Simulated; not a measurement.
Consider the substitution at a C–In bond: `[CH3][In]([OH])[F]` + `[NH2][Y]([NH2])[OH]` → `C[O][Y]([NH2])[NH2]` + `[OH][InH][F]`.

Gas-phase electronic energies from the program, PBE0-D4/def2-TZVP geometries. CBS: MP2 limit from def2 TZ/QZ plus the TZ coupled-cluster correction, frozen cores. DFT in def2-TZVPP. def2 core potentials past Kr. For In, Y outer-core shells are correlated without core-valence functions, which leaves a few kJ/mol of doubt a bond. Each species was taken in one conformer, which may not be the lowest.

```
        level  ΔE (kJ/mol)
         PBE0         80.9
MP2/CBS(def2)        102.1
```

Task: What does CCSD(T)/CBS give? (Best estimate.)

Result: the program gave: +91.2 kJ/mol. The listed levels differ from it by -10.3, 10.9 kJ/mol.

Largest T1 diagnostic among the species: 0.017.

In def2-TZVPP, CCSD(T) changes the Hartree–Fock value by +18.2 kJ/mol (the triples alone add +1.5 kJ/mol) and MP2 changes it by +29.1 kJ/mol.

CCSD(T)/CBS has its own doubt, a few kJ/mol and more with outer-core shells, so smaller differences from it don't rank the levels.

Wall times of runs on species here (5 to 12 atoms): PBE0-D4/def2-TZVPP single point (4 runs), 1.5 to 8.5 s each; PBE0-D4/def2-TZVP vibrational analysis (3 runs), 76 s to 7 min each. They ran on 2 to 4 threads of various AMD EPYC and Arm Neoverse processors (where recorded). Some hosts were shared, so the times are rough. The program was a development build.
